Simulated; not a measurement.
Task: Species: Po IV. Configuration: [Hg] 6f1 (not the ground configuration). Method: scalar-relativistic Kohn-Sham, PBE, spin-polarised, spherical densities, finite nucleus; open shells are filled with parallel spins first (spin-orbit coupling, left out, can overturn this in heavy ions); Fermi nuclear charge, rms radius 5.5628 fm; computed with a radial shooting solver on a logarithmic mesh with Libxc functionals. Some entries of the table are withheld. Estimate them.

| orbital | occ. | eigenvalue (hartree) | <r^2> (bohr^2) |
|---|---|---|---|
| 1s down | 1 | -3426.739 | 0.0003356 |
| 1s up | 1 | -3426.739 | 0.0003356 |
| 2s down | 1 | -619.5925 | 0.005075 |
| 2s up | 1 | -619.5924 | 0.005075 |
| 2p down | 3 | -528.9366 | 0.004359 |
| 2p up | 3 | -528.9366 | 0.004359 |
| 3s up | 1 | -151.3631 | 0.03258 |
| 3s down | 1 | -151.3629 | 0.03258 |
| 3p up | 3 | -125.5388 | 0.03395 |
| 3p down | 3 | -125.5385 | 0.03395 |
| 3d up | 5 | -99.94239 | 0.02814 |
| 3d down | 5 | -99.94224 | 0.02814 |
| 4s up | 1 | -36.19448 | 0.1545 |
| 4s down | 1 | -36.19432 | 0.1545 |
| 4p up | 3 | -27.73032 | 0.1775 |
| 4p down | 3 | -27.73020 | 0.1775 |
| 4d up | 5 | -18.16133 | 0.1978 |
| 4d down | 5 | -18.16121 | 0.1978 |
| 4f up | 7 | -7.65739 | 0.2189 |
| 4f down | 7 | -7.65720 | 0.2189 |
| 5s up | 1 | -7.59741 | (1) |
| 5s down | 1 | -7.59667 | (2) |
| 5p up | 3 | -5.18664 | 0.9518 |
| 5p down | 3 | -5.18532 | 0.9514 |
| 5d up | 5 | -2.49337 | (3) |
| 5d down | 5 | -2.49070 | (4) |
| 6s up | 1 | (5) | 3.988 |
| 6s down | 1 | (6) | 3.999 |
| 6f up | 1 | -0.34990 | 41.73 |

Result: 
(1) 5s up <r^2> (bohr^2): 0.7329
(2) 5s down <r^2> (bohr^2): 0.7328
(3) 5d up <r^2> (bohr^2): 1.536
(4) 5d down <r^2> (bohr^2): 1.534
(5) 6s up eigenvalue (hartree): -1.78326
(6) 6s down eigenvalue (hartree): -1.77856

The run behind this needed 0.35 s of wall time on one thread (processor not recorded).
